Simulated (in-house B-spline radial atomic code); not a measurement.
Inner levels of fermium as electrons are removed. A shift is the extra binding of the orbital against the neutral atom ([Rn] 5f12 7s2). The density at the nucleus is averaged over the nuclear charge. Computed with a B-spline radial code for spherical atoms: Dirac-Hartree-Fock, average of the configuration, finite nuclei.

| ion | configuration | shift of 3d3/2 (eV) | shift of 3s1/2 (eV) | shift of 3p1/2 (eV) | radius of 3d3/2 (bohr) | radius of 3s1/2 (bohr) | radius of 3p1/2 (bohr) | Σ<r²> (bohr²) | change of density at nucleus (bohr⁻³) |
| --- | --- | --- | --- | --- | --- | --- | --- | --- | --- |
| Fm57+ | [Kr] 4d7 | 3028.23 | 3026.33 | 3035.24 | 0.11936 | 0.12812 | 0.11971 | 1.6532 | -8359.7 |
| Fm58+ | [Kr] 4d6 | 3132.15 | 3129.49 | 3139.47 | 0.11922 | 0.12803 | 0.11962 | 1.5538 | -6313.6 |
| Fm59+ | [Kr] 4d5 | 3237 | 3233.54 | 3244.61 | 0.11908 | 0.12793 | 0.11952 | 1.4564 | -4234.1 |
| Fm60+ | [Kr] 4d4 | 3342.76 | 3338.47 | 3350.67 | 0.11894 | 0.12784 | 0.11942 | 1.3608 | -2121.4 |
| Fm61+ | [Kr] 4d3 | 3449.44 | 3444.28 | 3457.64 | 0.1188 | 0.12774 | 0.11932 | 1.2669 | 24.5 |
| Fm62+ | [Kr] 4d2 | 3557.03 | 3550.98 | 3565.52 | 0.11865 | 0.12764 | 0.11921 | 1.1748 | 2203.9 |
| Fm63+ | [Kr] 4d1 | ? | ? | ? | ? | ? | ? | ? | ? |
| Fm64+ | [Ar] 3d10 4s2 4p6 | 3774.96 | 3767 | 3784 | 0.11835 | 0.12744 | 0.119 | 0.99572 | 6662.5 |
| Fm65+ | [Ar] 3d10 4s2 4p5 | 3884.73 | 3875 | 3892.64 | 0.1182 | 0.12735 | 0.119 | 0.90874 | 6093.7 |
| Fm66+ | [Ar] 3d10 4s2 4p4 | ? | ? | ? | ? | ? | ? | ? | ? |
| Fm67+ | [Ar] 3d10 4s2 4p3 | 4106.44 | 4093.06 | 4112.04 | 0.11789 | 0.12716 | 0.11882 | 0.73852 | 4880.9 |
| Fm68+ | [Ar] 3d10 4s2 4p2 | 4218.38 | 4203.13 | 4222.8 | 0.11774 | 0.12706 | 0.11873 | 0.65523 | 4235.9 |
| Fm69+ | [Ar] 3d10 4s2 4p1 | 4331.04 | 4313.88 | 4334.26 | 0.11758 | 0.12697 | 0.11863 | 0.57314 | 3564.4 |
| Fm70+ | [Ar] 3d10 4s2 | 4444.42 | 4425.31 | 4446.42 | 0.11743 | 0.12687 | 0.11853 | 0.49221 | 2865.9 |
| Fm71+ | [Ar] 3d10 4s1 | ? | ? | ? | ? | ? | ? | ? | ? |
| Fm72+ | [Ar] 3d10 | 4680.14 | 4650.44 | 4680.89 | 0.1171 | 0.1268 | 0.11831 | 0.34772 | -127066 |
| Fm73+ | [Ar] 3d9 | 4874.06 | 4832 | 4866.33 | 0.11647 | 0.12639 | 0.11789 | 0.32791 | -122543 |

(1) Fill in the row of Fm63+.

(2) Fill in the row of Fm66+.

(3) Fill in the row of Fm71+.

Answers

(1) shift of 3d3/2 (eV): 3665.54; shift of 3s1/2 (eV): 3658.55; shift of 3p1/2 (eV): 3674.31; radius of 3d3/2 (bohr): 0.1185; radius of 3s1/2 (bohr): 0.12754; radius of 3p1/2 (bohr): 0.11911; Σ<r²> (bohr²): 1.0844; change of density at nucleus (bohr⁻³): 4416.5.

(2) shift of 3d3/2 (eV): 3995.22; shift of 3s1/2 (eV): 3983.69; shift of 3p1/2 (eV): 4001.98; radius of 3d3/2 (bohr): 0.11805; radius of 3s1/2 (bohr): 0.12725; radius of 3p1/2 (bohr): 0.11891; Σ<r²> (bohr²): 0.82301; change of density at nucleus (bohr⁻³): 5500.

(3) shift of 3d3/2 (eV): 4561.94; shift of 3s1/2 (eV): 4537.57; shift of 3p1/2 (eV): 4563.32; radius of 3d3/2 (bohr): 0.11726; radius of 3s1/2 (bohr): 0.12688; radius of 3p1/2 (bohr): 0.11842; Σ<r²> (bohr²): 0.4195; change of density at nucleus (bohr⁻³): -61561.7.

Timing: 18 timed runs behind this needed 0.41 to 2.6 s of wall time each (median 0.68 s), on one thread (processor not recorded).
